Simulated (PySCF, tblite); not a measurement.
Isomers of C5H7PS. Computed values, GFN2-xTB/tblite, gas phase, harmonic and unscaled. This tight-binding method is rough: wavenumbers can miss measured ones by several per cent, in bad cases by 10 to 20. Modes of hydrogen on phosphorus can be 10 to 20 % off. One conformer each.

Electronic energies: PBE0/pcSseg-1 single points on the GFN2-xTB geometries (PySCF, gas phase).

```csv
SMILES,"electronic energy, lowest = 0 (kJ/mol)"
CC1=CC=C[P@H]1=S,36.3
CCc1pccs1,9.2
CC1=C[P@@H](=S)C=C1,36.4
Cc1pcsc1C,0.0
```

How do GFN2-xTB zero-point energies change the relative energies?

```json
{"SMILES": "Cc1pcsc1C", "ZPE (kJ/mol)": "274.2", "of it from modes above 1550 cm⁻¹": "126.7", "electronic (kJ/mol)": "0.0", "with ZPE, lowest = 0 (kJ/mol)": "0.0", "lowest mode (cm⁻¹)": "99", "rings": "1"}
{"SMILES": "CCc1pccs1", "ZPE (kJ/mol)": "276.6", "of it from modes above 1550 cm⁻¹": "127.0", "electronic (kJ/mol)": "9.2", "with ZPE, lowest = 0 (kJ/mol)": "11.6", "lowest mode (cm⁻¹)": "41", "rings": "1"}
{"SMILES": "CC1=CC=C[P@H]1=S", "ZPE (kJ/mol)": "267.6", "of it from modes above 1550 cm⁻¹": "132.3", "electronic (kJ/mol)": "36.3", "with ZPE, lowest = 0 (kJ/mol)": "29.7", "lowest mode (cm⁻¹)": "92", "rings": "1"}
{"SMILES": "CC1=C[P@@H](=S)C=C1", "ZPE (kJ/mol)": "267.8", "of it from modes above 1550 cm⁻¹": "132.7", "electronic (kJ/mol)": "36.4", "with ZPE, lowest = 0 (kJ/mol)": "30.0", "lowest mode (cm⁻¹)": "78", "rings": "1"}
```

The zero-point energies span 9.0 kJ/mol, from `CC1=CC=C[P@H]1=S` to `CCc1pccs1`. The order is unchanged.

And how do the electronic energies of GFN2-xTB itself compare?

`Cc1pcsc1C` 14.9; `CCc1pccs1` 28.8; `CC1=CC=C[P@H]1=S` 2.4; `CC1=C[P@@H](=S)C=C1` 0.0 kJ/mol, lowest = 0. Against the energies above, taken from the same isomer `Cc1pcsc1C`, the largest difference is 51.3 kJ/mol.

What do entropy and thermal enthalpy add at 298.15 K and 1 bar (rigid rotor, harmonic oscillator, one conformer each)?

| SMILES | point group | symmetry number | S (J/(mol K)) | H − H(0) (kJ/mol) | ZPE + H − H(0) − TS (kJ/mol) |
| --- | --- | --- | --- | --- | --- |
| Cc1pcsc1C | Cs | 1 | 368.8 | 23.71 | 187.9 |
| CCc1pccs1 | C1 | 1 | 366.5 | 22.51 | 189.8 |
| CC1=CC=C[P@H]1=S | C1 | 1 | 368.8 | 23.21 | 180.8 |
| CC1=C[P@@H](=S)C=C1 | C1 | 1 | 365.8 | 22.87 | 181.6 |

Wall time of the runs with 14 atoms in the input, where recorded: PBE0/pcSseg-1 NMR shielding in PySCF (4 runs), 18 to 55 s each. They ran on one thread of Arm Neoverse V1 or Arm Neoverse V2 (where recorded). Some hosts were shared, so the times are rough.
